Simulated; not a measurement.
The numbers below are computed, except where a source is named.
The protactinium ion Pa3+, configuration [Rn] 5f2. Level of theory: Dirac Kohn-Sham, PBE, spin-unpolarised, spherical densities, point nucleus; open shells are shared between the two j in proportion to 2j + 1 (a radial shooting solver on a logarithmic mesh with Libxc functionals).

Spin-orbit splittings of the eigenvalues, e(l+1/2) - e(l-1/2), with zeta = 2 splitting/(2l+1) and mean radii in bohr:

shell  occ.  splitting (eV)  zeta (eV)  <r> j=l-1/2  <r> j=l+1/2
2p        6            3628       2418      0.04660      0.05670
3p        6           833.4      555.6       0.1406       0.1588
3d       10           170.0      67.99       0.1370       0.1424
4p        6           216.0      144.0       0.3242       0.3605
4d       10           39.82      15.93       0.3579       0.3688
4f       14           10.26      2.933       0.3597       0.3651
5p        6           50.24      33.49       0.7117       0.7909
5d       10           7.404      2.962       0.8915       0.9199
5f        2          0.7522     0.2149        1.475        1.510
6p        6           8.444      5.629        1.676        1.886

The calculation behind this took 0.2 s of wall time on one thread (processor not recorded).
